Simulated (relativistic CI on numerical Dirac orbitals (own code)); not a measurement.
# Cn XV: q coefficients and field-shift factors

Computed by Dirac-Coulomb-Breit CI, orbitals from a KLI potential per configuration, derivatives by finite differences, unscaled Slater integrals, QED left out (own radial code, finite nucleus).

CI space (outside the closed core [Xe] 4f14 5d10): 5f12.6s2.6p6, 5f14.6s2.6p4, 5f13.6s2.6p5, 5f14.6p6, 5f13.6s.6p6, 5f14.6s.6p5, 5f13.6s2.6p4.6d, 5f12.6s.6p6.6d. Levels of other configurations are missing.

With x = (α/α₀)² − 1 an excitation energy changes as ω = ω₀ + qx; K = 2q/ω₀ is the relative enhancement. Terms are leading LS components, so labels can repeat. The field-shift factor is F = δν/δ⟨r²⟩ for the transition from the lowest level.

Lowest level 5f14.6s2.6p4 3P_2.

```
            Level  ω₀ (cm⁻¹)  q (cm⁻¹)      K  F (GHz/fm²)
5f14.6s2.6p4 1S_0      29530      4999  0.339        -27.5
5f13.6s2.6p5 3F_4     280943   -244900  -1.74          220
5f13.6s2.6p5 1F_3     281963   -245800  -1.74          220
5f13.6s2.6p5 3G_5     286091   -247700  -1.73          223
5f13.6s2.6p5 1D_2     302178   -235700  -1.56          207
5f13.6s2.6p5 3F_3     328520   -204200  -1.24          253
5f13.6s2.6p5 3F_2     337037   -198900  -1.18          245
5f13.6s2.6p5 3G_4     345526   -203500  -1.18          255
5f13.6s2.6p5 3D_1     348311   -203100  -1.17          256
5f14.6s2.6p4 3P_1     430882    829200   3.85        -1680
5f14.6s2.6p4 1D_2     446400    809700   3.63        -1640
5f12.6s2.6p6 3H_6     583013   -498000  -1.71          449
5f12.6s2.6p6 3F_4     589247   -498600  -1.69          448
```

At this charge transitions that keep the count of f electrons are usually good to a few per cent. Levels and lines within the n = 5 or 6 shells can be off by up to 10 % or somewhat more, and those that change n by about 2 %, since core polarisation is missing. Levels that differ in their count of f electrons can be misplaced by several ten thousand cm⁻¹, since the correlation energy of f electrons is missing or only estimated; rates across such gaps can be off by orders of magnitude.
